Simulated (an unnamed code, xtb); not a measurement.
## Relative energy of two isomers of C2H3F3Ge

We compare a, `F/C=[CH]\[GeH]([F])[F]`, a singlet, with b, `C=[CH][Ge]([F])([F])[F]`, a singlet. Both are isolated molecules in the gas phase, relaxed with PBE0-D4/def2-SVP; the shapes shown needn't be the lowest conformers.

a (Å):

```xyz
9

C    -0.9949    0.8696   -0.4068
C     0.1956    0.4202   -0.7925
F    -1.3038    1.0462    0.8728
F     1.5509   -1.6980    0.8083
F     3.0832    0.1915   -0.4170
Ge    1.5937   -0.0055    0.4436
H    -1.8257    1.1342   -1.0699
H     0.3768    0.2977   -1.8631
H     1.6904    0.7523    1.7640
```

b (Å):

```csv
atom,x (Å),y (Å),z (Å)
C,0.7830,-1.3135,0.4373
C,-0.1828,-0.4261,0.6896
F,-2.0179,1.0606,-1.2399
F,0.6672,0.9325,-1.8087
F,-0.2711,2.5794,0.1815
Ge,-0.4619,1.0209,-0.5143
H,0.9697,-2.1574,1.1096
H,1.4236,-1.2339,-0.4467
H,-0.8212,-0.5088,1.5747
```

Problem. Estimate which is lower in electronic energy at CCSD(T)/def2-SVP + ΔMP2/def2-TZVPP, and by roughly how much.

Solution. The CCSD(T)/def2-SVP + ΔMP2/def2-TZVPP calculation puts structure b lower, by 33.9 kcal/mol.

How the difference moves with the method:

```csv
level,geometry,E(b) − E(a) (kcal/mol),departure from the last row (kcal/mol),"job, with rough time for the two"
PBE0-D4/def2-SVP,PBE0-D4/def2-SVP,−27.1,+6.8,"optimisation, 2.8 min"
HF/def2-SVP,PBE0-D4/def2-SVP,−30.8,+3.1,part of the CCSD(T) run
MP2/def2-SVP,PBE0-D4/def2-SVP,−33.4,+0.4,part of the CCSD(T) run
CCSD(T)/def2-SVP,PBE0-D4/def2-SVP,−31.8,+2.1,single point
CCSD(T)/def2-SVP + ΔMP2/def2-TZVPP,PBE0-D4/def2-SVP,−33.9,,"single point, 62 s"
```

As drawn, b has 1 F–Ge, 1 C–H in place of 1 C–F, 1 Ge–H.

None of the levels shown reverses the order. The largest departure from CCSD(T)/def2-SVP + ΔMP2/def2-TZVPP is that of PBE0-D4/def2-SVP, 6.8 kcal/mol. Levels run at GFN2-xTB geometries aren't shown. The last row adds to CCSD(T) the change of the MP2 difference between the two basis sets, here −2.1 kcal/mol.

With thermal terms from frequencies at re-optimised GFN2-xTB minima (ideal gas, soft modes damped towards free rotors, one conformer each, 298.15 K, 1 atm): the zero-point term adds +1.2 kcal/mol; ΔH is −32.3 and ΔG −33.1 kcal/mol.

The correlated steps freeze 14 core orbitals; the filled d shell of Ge is correlated, in a basis made for valence electrons. Codes used: unnamed code, xtb 6.7.1; the last row on 2 threads of Intel(R) Xeon(R) Platinum 8259CL CPU @ 2.50GHz (Skylake/Cascade Lake) on a shared host.

Wall times with 9 atoms in the input: unnamed code (10 runs), 0.38 to 93 s each. They ran on 2 threads of Intel Xeon Platinum 8259CL (Skylake/Cascade Lake). Each time covers all that its run computed. The machines were shared, so the times are rough. The unnamed code was a development build.
